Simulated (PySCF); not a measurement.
This PySCF input asks for the NMR shieldings of `InChI=1S/C4H12BBrN2/c1-3-4(2)8-5(6)7/h4,8H,3,7H2,1-2H3/t4-/m0/s1`; the geometry comes from GFN2-xTB.

```python
import basis_set_exchange as bse
import numpy as np
from pyscf import gto, dft
from pyscf.prop import nmr

atoms = """
C    -1.459931    1.656766    0.296784
C    -1.578423    0.146063    0.458937
C    -0.502760   -0.606645   -0.337374
C    -0.716742   -2.118856   -0.252723
N     0.823205   -0.267236    0.143901
B     1.850489    0.421599   -0.502256
N     3.076494    0.692903    0.120136
Br    1.625080    1.032820   -2.296068
H    -0.493734    2.007399    0.654311
H    -2.239051    2.161470    0.862882
H    -1.557621    1.934341   -0.750404
H    -2.559033   -0.180877    0.109516
H    -1.492292   -0.120462    1.516129
H    -0.568100   -0.298507   -1.385823
H    -0.682294   -2.450327    0.784062
H    -1.683642   -2.386455   -0.669883
H     0.058236   -2.640205   -0.810372
H     0.967738   -0.571229    1.095884
H     3.826392    1.179344   -0.338833
H     3.300840    0.418773    1.059257
"""
names = dict.fromkeys(["C", "N", "B", "Br", "H"], "pcSseg-1")
basis = {el: gto.basis.parse(bse.get_basis(n, elements=[el], fmt="nwchem")) for el, n in names.items()}
mol = gto.M(atom=atoms, basis=basis, charge=0, verbose=0)
mf = dft.RKS(mol, xc="PBE0")
mf.grids.level = 2
mf.grids.alignment = dft.numint.BLKSIZE   # the property module wants whole blocks of grid points
mf.conv_tol = 1e-9
mf.kernel()

calc = nmr.RKS(mf)   # GIAO
C = mf.mo_coeff
Co = C[:, mf.mo_occ > 0]
resp = mf.gen_response(singlet=True, hermi=2)
def vind(x):   # induced exchange potential for any number of trial vectors
    d = np.einsum("pi,xij,qj->xpq", C, 2 * x.reshape(-1, C.shape[1], Co.shape[1]), Co, optimize=True)
    return np.einsum("xpq,pi,qj->xij", resp(d - d.transpose(0, 2, 1)), C, Co, optimize=True).ravel()
mo1, _ = nmr.rhf.solve_mo1(calc, with_cphf=vind)
sigma = calc.kernel(mo1)
for i, s in enumerate(sigma):   # ppm
    print("%2d %-2s %9.2f" % (i, mol.atom_pure_symbol(i), np.trace(s) / 3))
```

Q: What are the results?

A: 
```
 0 C     173.04
 1 C     149.59
 2 C     132.43
 3 C     159.12
 4 N     160.06
 5 B      75.04
 6 N     199.32
 7 Br   2631.53
 8 H      30.30
 9 H      30.72
10 H      30.77
11 H      30.21
12 H      30.86
13 H      28.17
14 H      30.86
15 H      30.55
16 H      30.29
17 H      29.98
18 H      29.14
19 H      29.48
```

These numbers come from an equivalent density-fitted implementation of the same equations, which agrees with the script to about 0.01 ppm for H and up to a few tenths of a ppm for heavy atoms, so last digits may differ.

Relativistic effects, spin–orbit coupling among them, are left out; they matter for Br and for the light atoms bonded to it.

Size and cost of the density-fitted run: 220 basis functions, 49 s wall time on 1 thread of an Arm Neoverse V2, shared host; peak memory 0.92 GiB.
